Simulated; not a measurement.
All-electron atom: Rh+ in [Kr] 4d8 (the NIST ground configuration). Calculated with a radial shooting solver on a logarithmic mesh with Libxc functionals: Dirac Kohn-Sham, exchange-only B88, spin-unpolarised, spherical densities, finite nucleus; open shells are shared between the two j in proportion to 2j + 1; Fermi nuclear charge, rms radius 4.4945 fm.

Normalised radial functions P(r) = r R(r) (large component), r in bohr:

r,3d5/2,4p1/2,4d3/2
0.001676,0.0000,0.0030,0.0000
0.0022,0.0000,0.0043,0.0000
0.002864,0.0001,0.0064,0.0000
0.003759,0.0001,0.0097,0.0001
0.004934,0.0003,0.0147,0.0001
0.006477,0.0006,0.0226,0.0002
0.008502,0.0013,0.0346,0.0005
0.01116,0.0028,0.0529,0.0010
0.01453,0.0058,0.0792,0.0021
0.01907,0.0123,0.1177,0.0042
0.02503,0.0254,0.1700,0.0086
0.03286,0.0513,0.2357,0.0170
0.04313,0.1002,0.3077,0.0327
0.05661,0.1880,0.3678,0.0605
0.07431,0.3354,0.3832,0.1064
0.09676,0.5535,0.3143,0.1729
0.127,0.8586,0.1242,0.2621
0.1667,1.2103,-0.1716,0.3554
0.2188,1.5196,-0.4706,0.4142
0.2872,1.6612,-0.5935,0.3831
0.377,1.5393,-0.3831,0.2156
0.4909,1.1856,0.1263,-0.0754
0.6444,0.7188,0.7287,-0.4344
0.8458,0.3282,1.0822,-0.7290
1.11,0.1054,1.0222,-0.8494
1.457,0.0219,0.6845,-0.7822
1.913,0.0027,0.3320,-0.6019
2.491,0.0002,0.1179,-0.3996
3.269,0.0000,0.0270,-0.2198
4.291,0.0000,0.0037,-0.0968
5.632,0.0000,0.0003,-0.0318

3d5/2: eigenvalue -305.00 eV, 0 radial nodes, <r> = 0.372 bohr, 90 % of the charge inside 0.591 bohr. 4p1/2: eigenvalue -59.773 eV, 2 radial nodes at r = 0.144, 0.464 bohr, <r> = 1.06 bohr, 90 % of the charge inside 1.57 bohr. 4d3/2: eigenvalue -12.850 eV, 1 radial node at r = 0.462 bohr, <r> = 1.55 bohr, 90 % of the charge inside 2.51 bohr.

Cost: the run behind this took 0.15 s (wall time) on one thread (processor not recorded).
